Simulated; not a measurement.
A nudged elastic band was laid between two geometries of BCl2HO + H2 (7 atoms, charge 0, multiplicity 1).

Level of theory: RKS B3LYP-D4/def2-SVP.

```yaml
movable_images: 5
climbing_image: yes
spring: 5.0 eV/Å²
optimiser: quadratic models (default)
start_path: through a guess of the saddle point
force_threshold: 0.05 eV/Å
iteration_limit: 60
end_points: relaxed
```

Initial state:

```xyz
7
Properties=species:S:1:pos:R:3
B 0.124 -0.706 -0.143
O 0.491 -0.414 1.110
H 0.223 0.470 1.403
Cl 0.542 -2.278 -0.813
Cl -0.775 0.463 -1.139
H -0.594 2.300 1.326
H -0.344 2.383 2.041
```

Final state:

```xyz
7
Properties=species:S:1:pos:R:3
B 0.154 0.420 -0.100
O 0.070 0.612 1.557
H 0.261 -0.273 1.926
Cl 0.646 -1.344 -0.250
Cl -1.571 0.793 -0.610
H 0.975 1.206 -0.480
H -0.869 0.805 1.743
```

Task: What changes between the two ends?

Result: Bonds broken: H6–H7. Bonds formed: B1–H6, O2–H7. BCl2HO + H2 becomes BCl2H3O.

Task: What energy profile does the band end with?

Result: The run converged. The highest image is number 3 of 0 to 6, 46.7 kcal/mol above the first end and 28.4 kcal/mol above the last; the last end lies 18.3 kcal/mol above the first. Neighbouring images differ by up to 2.0 eV, so the band resolves the path poorly. A vibrational analysis at the climbing image gives one clearly imaginary mode, 1443i cm⁻¹: a first-order saddle point. The orbitals stay closed-shell, which can raise the energy where a bond breaks towards radicals; this wasn't checked here.

```csv
image,path coordinate (Å),energy (kcal/mol),H6–H7 (Å),B1–H6 (Å),O2–H7 (Å)
0,0.00,0.0,0.76,3.42,3.06
1,1.67,0.6,0.76,3.33,3.26
2,3.34,1.1,0.76,3.00,2.71
3,5.01,46.7,1.04,1.37,1.27
4,6.81,21.0,2.65,1.21,0.97
5,8.62,20.5,2.30,1.21,0.97
6,10.43,18.3,2.92,1.20,0.98
```

Task: What is the geometry of the highest image?

Result: 
```xyz
7
Properties=species:S:1:pos:R:3
B 0.050 0.145 0.131
O -0.070 0.074 1.665
H -1.002 0.168 1.920
Cl 1.258 -0.989 -0.540
Cl -1.558 0.287 -0.681
H 0.612 1.396 0.156
H 0.377 1.138 1.134
```

Run time: 5.7 min on 1 thread of Arm Neoverse V1, on a shared host, peak memory 0.15 GiB.
